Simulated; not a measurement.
Someone meant to run B3LYP/def2-SVP run with an electronic-structure code on C2H6AuClS, charge -1, doublet, at the geometry of the source list (the multiplicity is a formal guess) (core potentials on Au) (a gas-phase anion, which may not be bound at this level).

The program was given this input:
Input:
```yaml
crystal:
  periodic: [false, false, false]
  atoms:
    - {symbol: Au, position_ang: [1.61860000, -1.58070000, 0.01030000]}
    - {symbol: Cl, position_ang: [3.69980000, -2.33190000, 0.39400000]}
    - {symbol: C, position_ang: [-0.21670000, 0.79500000, -1.33070000]}
    - {symbol: S, position_ang: [-0.54120000, -0.71430000, -0.36290000]}
    - {symbol: C, position_ang: [-0.95800000, 0.05260000, 1.23660000]}
    - {symbol: H, position_ang: [0.54380000, 1.39440000, -0.84120000]}
    - {symbol: H, position_ang: [-1.14600000, 1.34890000, -1.42720000]}
    - {symbol: H, position_ang: [0.13020000, 0.47760000, -2.30840000]}
    - {symbol: H, position_ang: [-0.14980000, 0.69980000, 1.56060000]}
    - {symbol: H, position_ang: [-1.09920000, -0.75350000, 1.94880000]}
    - {symbol: H, position_ang: [-1.88160000, 0.61220000, 1.12010000]}
basis:
  gaussian:
    orbitals_basis: def2-SVP
hamiltonian:
  xc: b3lyp
total_charge: -1
magnetization: {spin_polarized: true, initial_magnetization: 1}
```

What the program printed (banner, timings and long lists left out):

```
Error: YAML parse error: error: line 17 column 5: unknown field `orbitals_basis`, expected one of orbitals, fitting, final_grid, nuclear_model, ghost_atoms, point_charges, symmetry_tolerance_ang, pivot_positions_ang, initial_orbitals, maximum_overlap, occupation
  --> <input>:17:5
   |
15 | basis:
16 |   gaussian:
17 |     orbitals_basis: def2-SVP
   |     ^ unknown field `orbitals_basis`, expected one of orbitals, fitting, final_grid, nuclear_model, ghost_atoms, point_charges, symmetry_tolerance_ang, pivot_positions_ang, initial_orbitals, maximum_overlap, occupation
18 | hamiltonian:
19 |   xc: b3lyp
   |
```

Problem. Diagnose this run.

Solution. A key is misspelt. The program stops before any SCF cycle: `Error: YAML parse error: error: line 17 column 5: unknown field 'orbitals_basis', expected one of orbitals, fitting, final_grid, nuclear_model, ghost_atoms, point_charges, symmetry_tolerance_ang, pivot_positions_ang, initial_orbitals, maximum_overlap, occupati`. Mend: orbitals.
Input:
```diff
   gaussian:
-    orbitals_basis: def2-SVP
+    orbitals: def2-SVP
 hamiltonian:
```
The mended run converges to -1073.72098 Eh.
